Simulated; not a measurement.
Ac29+, 60 electrons, occupied as [Kr] 4d10 4f14.

Method: non-relativistic Kohn-Sham, exchange-only PBE, spin-polarised, spherical densities, point nucleus; relativity is left out, which matters for an element this heavy; computed with a radial shooting solver on a logarithmic mesh with Libxc functionals.

Energy parts (eV):
part                   energy
total              -635598.26
kinetic             635598.26
electron-nucleus  -1459489.77
Hartree             198600.00
exchange            -10306.75

Orbitals (lengths in bohr, moments of r in powers of bohr; <r^-3> diverges for s and p1/2; r(90%) holds 90 % of the orbital's charge):
orbital,occ.,eigenvalue (eV),<r^2>,<r^-3>,<1/r>,r(90%)
1s,2,-94559.08,0.0003858,-,88.45,0.0302
2s,2,-16925.85,0.005937,-,20.95,0.109
2p,6,-16384.57,0.004362,25380,20.99,0.0968
3s,2,-4779.725,0.03589,-,8.230,0.258
3p,6,-4517.092,0.03279,5717,8.194,0.250
3d,10,-4027.470,0.02486,1037,8.142,0.225
4s,2,-1727.071,0.1601,-,3.740,0.536
4p,6,-1606.862,0.1606,1487,3.667,0.541
4d,10,-1383.601,0.1589,248.0,3.523,0.548
4f,14,-1076.287,0.1475,63.51,3.298,0.547

The highest occupied level is 4f at -1076.3 eV. The electron density at the nucleus is 5.076e+05 e/bohr^3. Summed over all electrons, <r^2> = 5.494 bohr^2, which gives a Langevin (diamagnetic) susceptibility term of -4.35 x 10^-6 cm^3/mol. Virial ratio -V/T = 2.00000.

The run behind this took 0.21 s on one thread (processor not recorded).
